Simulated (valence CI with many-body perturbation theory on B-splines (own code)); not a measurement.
# Fr XLVII: calculated level list

Calculated by valence CI with perturbative core correlation (CI+MBPT): five valence electrons over a frozen Dirac-Fock core [Kr], a basis of 7 s, 7 p, 8 d, 6 f, 4 g, 1 h functions for each j, with the one-electron correlation potential Σ1 (screened to all orders), the two-electron term Σ2, the three-electron term Σ3, Breit, model QED; selected single and double excitations, second order for the rest, scaled by the run's own slope (own B-spline code, finite nucleus).

The last digits are not significant, and no measured levels were compared; by estimate large intervals hold to a few tenths of a per cent, small ones and those within an open d or f shell to about a per cent. Among the levels kept, up to 410 cm⁻¹ of a level comes from second order outside the variational space, and about a tenth of that is noise between levels of different J, which matters for small intervals. Only levels of the ground parity were solved; by the run's estimate the other parity begins above the list, which can be wrong where configurations are misplaced.

Levels 1 to 33 of 33, with energies above the lowest level, (4d3/2^4 4d5/2) J=5/2. "Leading %" is the weight of the configuration and term that name the level; weights of strongly mixed levels are sums over their largest components and can fall short, so below about 35 % the name and the second component can differ from the true leading terms, or belong to a minority configuration. In the jj column 3d3/2^4 stands for four electrons in 3d with j = 3/2. Lifetimes count E1, E2, E3, M1 and M2 decay at the calculated energies, and are blank where another channel may lead or the interval is too uncertain; long ones can be off by a factor of two.

```
No.  Configuration  Term     J  E (cm⁻¹)  Leading %      g  Lifetime               Leading jj
  1            4d⁵    ²D   5/2         0         26  1.262               4d3/2^4 4d5/2 (98 %)
  2            4d⁵    ⁶S   5/2    290510         33  1.334   1.29 μs   4d3/2^3 4d5/2^2 (96 %)
  3            4d⁵    ⁴G   7/2    336260         31  1.169   2.73 μs   4d3/2^3 4d5/2^2 (99 %)
  4            4d⁵    ⁴D   3/2    342580         38  1.141   1.27 μs   4d3/2^3 4d5/2^2 (99 %)
  5            4d⁵    ²H  11/2    346000         45  1.099             4d3/2^3 4d5/2^2 (99 %)
  6            4d⁵    ²G   9/2    364450         34  1.134   1.99 ms   4d3/2^3 4d5/2^2 (98 %)
  7            4d⁵    ²D   5/2    378340         36  1.127   63.3 μs   4d3/2^3 4d5/2^2 (97 %)
  8            4d⁵    ⁴P   1/2    392800         37  1.754    302 μs   4d3/2^3 4d5/2^2 (95 %)
  9            4d⁵    ²F   7/2    394590         40  1.066   56.9 μs   4d3/2^3 4d5/2^2 (98 %)
 10            4d⁵    ²D   3/2    463360         64  0.802   15.1 μs   4d3/2^3 4d5/2^2 (95 %)
 11            4d⁵    ⁶S   5/2    622200         37  1.329    639 ns   4d3/2^2 4d5/2^3 (95 %)
 12            4d⁵    ⁴D   7/2    657470         52  1.212   1.12 μs   4d3/2^2 4d5/2^3 (99 %)
 13            4d⁵    ⁴G  11/2    663410         50  1.094   1.67 μs   4d3/2^2 4d5/2^3 (99 %)
 14            4d⁵    ⁴G   9/2    669160         64  1.145   1.68 μs   4d3/2^2 4d5/2^3 (98 %)
 15            4d⁵    ⁴D   1/2    683750         78  0.439    898 ns   4d3/2^2 4d5/2^3 (98 %)
 16            4d⁵    ²I  13/2    686970        100  1.071   8.36 μs  4d3/2^2 4d5/2^3 (100 %)
 17            4d⁵    ⁴P   3/2    692150         53  1.165    665 ns   4d3/2^2 4d5/2^3 (98 %)
 18            4d⁵    ²F   5/2    695430         42  1.020   1.19 μs   4d3/2^2 4d5/2^3 (98 %)
 19            4d⁵    ²H   9/2    719660         52  1.105   1.03 μs  4d3/2^2 4d5/2^3 (100 %)
 20            4d⁵    ²G   7/2    727400         61  0.986   3.33 μs   4d3/2^2 4d5/2^3 (99 %)
 21            4d⁵    ⁴F   5/2    732880         65  1.053    964 ns   4d3/2^2 4d5/2^3 (99 %)
 22            4d⁵    ²D   3/2    733970         83  0.864   2.48 μs   4d3/2^2 4d5/2^3 (95 %)
 23            4d⁵    ⁴P   1/2    757800         48  1.751   1.33 μs   4d3/2^2 4d5/2^3 (92 %)
 24            4d⁵    ²G   7/2    761360         48  1.032   1.91 μs   4d3/2^2 4d5/2^3 (98 %)
 25            4d⁵    ²G   9/2    794180         80  1.104   3.49 μs   4d3/2^2 4d5/2^3 (98 %)
 26            4d⁵    ²P   3/2    847530         74  1.183   3.34 μs   4d3/2^2 4d5/2^3 (98 %)
 27            4d⁵    ²D   5/2    865480         81  1.181   2.00 μs   4d3/2^2 4d5/2^3 (96 %)
 28            4d⁵    ⁴P   5/2    996800         34  1.250    424 ns     4d3/2 4d5/2^4 (97 %)
 29            4d⁵    ²F   7/2   1033700         28  1.185    617 ns     4d3/2 4d5/2^4 (99 %)
 30            4d⁵    ⁴D   3/2   1043600         32  1.010    498 ns     4d3/2 4d5/2^4 (99 %)
 31            4d⁵    ²H  11/2   1044100         54  1.075    790 ns     4d3/2 4d5/2^4 (99 %)
 32            4d⁵    ²G   9/2   1067500         50  1.118    869 ns     4d3/2 4d5/2^4 (98 %)
 33            4d⁵    ²D   5/2   1084300         57  1.110    787 ns     4d3/2 4d5/2^4 (96 %)
```

The ionisation energy to 4d⁴ ³P0 of the next ion comes out as 2451.2 eV (NIST: 2450 ± 4 eV (theoretical)). All 33 levels together are meant to be complete up to 1085800 cm⁻¹.

Cost: the run behind this took 1.7 min on one thread of Arm Neoverse V2. The host was shared with other jobs, which can slow a run.
